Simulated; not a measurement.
All-electron atom: Pr17+ in [Kr] 4d6.

Calculated with a radial shooting solver on a logarithmic mesh with Libxc functionals: scalar-relativistic Kohn-Sham, MS2 meta-GGA, spin-polarised, spherical densities, finite nucleus; open shells are filled with parallel spins first (spin-orbit coupling, left out, can overturn this in heavy ions); meta-GGA in the generalised Kohn-Sham scheme; Fermi nuclear charge, rms radius 4.8919 fm.

Energy parts (eV):
part                      energy
total                 -248471.04
kinetic                264075.95
electron-nucleus      -585877.29
Hartree                 78805.77
exchange-correlation    -5475.47

Orbitals (lengths in bohr, moments of r in powers of bohr; r(max) is where P^2 peaks):
| orbital | occ. | eigenvalue (eV) | r(max) |
|---|---|---|---|
| 1s up | 1 | -42256.11 | 0.01541 |
| 1s down | 1 | -42255.99 | 0.01541 |
| 2s up | 1 | -7145.232 | 0.08715 |
| 2s down | 1 | -7143.482 | 0.08713 |
| 2p up | 3 | -6430.687 | 0.07031 |
| 2p down | 3 | -6429.120 | 0.07030 |
| 3s up | 1 | -1854.927 | 0.2482 |
| 3s down | 1 | -1854.795 | 0.2483 |
| 3p up | 3 | -1627.451 | 0.2431 |
| 3p down | 3 | -1626.723 | 0.2432 |
| 3d up | 5 | -1311.484 | 0.2001 |
| 3d down | 5 | -1309.398 | 0.2003 |
| 4s up | 1 | -661.4351 | 0.5680 |
| 4s down | 1 | -653.2000 | 0.5674 |
| 4p up | 3 | -582.7758 | 0.5880 |
| 4p down | 3 | -574.6232 | 0.5874 |
| 4d up | 5 | -469.7734 | 0.6031 |
| 4d down | 1 | -461.7963 | 0.6024 |
| 4f up | 0 | -346.1327 | 0.5650 |
| 4f down | 0 | -339.1391 | 0.5610 |
| 5s up | 0 | -318.5151 | 1.127 |
| 5s down | 0 | -314.9179 | 1.134 |
| 5p up | 0 | -288.6683 | 1.191 |
| 5p down | 0 | -285.4498 | 1.199 |
| 5d up | 0 | -245.3340 | 1.291 |
| 5d down | 0 | -242.5931 | 1.299 |

The highest occupied level is 4d down at -461.80 eV. Spin moment in Bohr magnetons: 4. Summed over all electrons, <r^2> = 7.801 bohr^2, which gives a Langevin (diamagnetic) susceptibility term of -6.18 x 10^-6 cm^3/mol. The density falls to 0.001 e/bohr^3 at r = 1.66 bohr. The spin density at the nucleus is -9.78 e/bohr^3 (1s -1.30, 2s -12.39, 3s 0.62, 4s 3.29).

Run time: the run behind this needed 0.16 s of wall time on one thread (processor not recorded).
